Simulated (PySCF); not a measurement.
Compound: CH₆O₂SeSi.
SMILES with atom numbers: `[CH3:1][O:2][Si@@H:3]([OH:4])[SeH:5]` (hydrogens: H6, H7, H8 on C1; H9 on Si3; H10 on O4; H11 on Se5)

A GFN2-xTB structure was refined with PBE0-D3(BJ)/def2-SVP geometry optimisation, gas phase (PySCF). Its GFN2-xTB values:

```json
{"coordinate": "C1–O2", "GFN2-xTB": "1.403 Å"}
{"coordinate": "C1–H6", "GFN2-xTB": "1.056 Å"}
{"coordinate": "O2–Si3", "GFN2-xTB": "1.601 Å"}
{"coordinate": "Si3–O4", "GFN2-xTB": "1.624 Å"}
{"coordinate": "Si3–Se5", "GFN2-xTB": "2.313 Å"}
{"coordinate": "Si3–H9", "GFN2-xTB": "1.430 Å"}
{"coordinate": "O4–H10", "GFN2-xTB": "0.980 Å"}
{"coordinate": "Se5–H11", "GFN2-xTB": "1.425 Å"}
{"coordinate": "C1–O2–Si3", "GFN2-xTB": "126.4°"}
{"coordinate": "O2–Si3–O4", "GFN2-xTB": "109.7°"}
{"coordinate": "O2–Si3–Se5", "GFN2-xTB": "106.9°"}
{"coordinate": "O4–Si3–Se5", "GFN2-xTB": "110.8°"}
{"coordinate": "C1–O2–Si3–O4", "GFN2-xTB": "-165°"}
```

Q: How do these coordinates change at the PBE0-D3(BJ)/def2-SVP level?

A: 
```json
{"coordinate": "Si3–H9", "PBE0-D3(BJ)/def2-SVP (Å or °)": "1.484", "change": "+0.054"}
{"coordinate": "O2–Si3", "PBE0-D3(BJ)/def2-SVP (Å or °)": "1.651", "change": "+0.050"}
{"coordinate": "C1–H6", "PBE0-D3(BJ)/def2-SVP (Å or °)": "1.105", "change": "+0.049"}
{"coordinate": "Se5–H11", "PBE0-D3(BJ)/def2-SVP (Å or °)": "1.471", "change": "+0.046"}
{"coordinate": "Si3–Se5", "PBE0-D3(BJ)/def2-SVP (Å or °)": "2.285", "change": "-0.028"}
{"coordinate": "Si3–O4", "PBE0-D3(BJ)/def2-SVP (Å or °)": "1.647", "change": "+0.023"}
{"coordinate": "O4–H10", "PBE0-D3(BJ)/def2-SVP (Å or °)": "0.963", "change": "-0.017"}
{"coordinate": "C1–O2", "PBE0-D3(BJ)/def2-SVP (Å or °)": "1.402", "change": "-0.001"}
{"coordinate": "O2–Si3–Se5", "PBE0-D3(BJ)/def2-SVP (Å or °)": "104.8", "change": "-2.1"}
{"coordinate": "O4–Si3–Se5", "PBE0-D3(BJ)/def2-SVP (Å or °)": "112.8", "change": "+2.0"}
{"coordinate": "O2–Si3–O4", "PBE0-D3(BJ)/def2-SVP (Å or °)": "109.3", "change": "-0.4"}
{"coordinate": "C1–O2–Si3", "PBE0-D3(BJ)/def2-SVP (Å or °)": "126.2", "change": "-0.2"}
{"coordinate": "C1–O2–Si3–O4", "PBE0-D3(BJ)/def2-SVP (Å or °)": "177", "change": "-18"}
```

The energy falls by 23.6 kJ/mol over 20 energy and gradient evaluations, the largest force component goes from 0.0342 to 1.9e-04 Eh/bohr, and the atoms move by 0.207 Å rms after alignment. The bond that changes most is Si3–H9 (oxygen-bound silicon to Si–H hydrogen), which lengthens by 0.054 Å. Bonds longer at the end by more than 0.005 Å: 7 of 10; shorter: 2. Among the dihedrals that turn most is Se5–Si3–O4–H10, from -77° to -48°. Rotational constants go from 3173, 1704, 1177 to 3095, 1677, 1159 MHz.

The run used 122 basis functions and 124 SCF cycles in all.

Not checked by PBE0-D3(BJ)/def2-SVP frequencies. The numbers are those of one conformer.

Run time: the PBE0-D3(BJ)/def2-SVP geometry optimisation behind this (11 atoms in its input) took 3.6 min of wall time on one thread of Arm Neoverse N1, with a peak memory of 0.51 GiB. The host was shared with other jobs, which can slow a run.
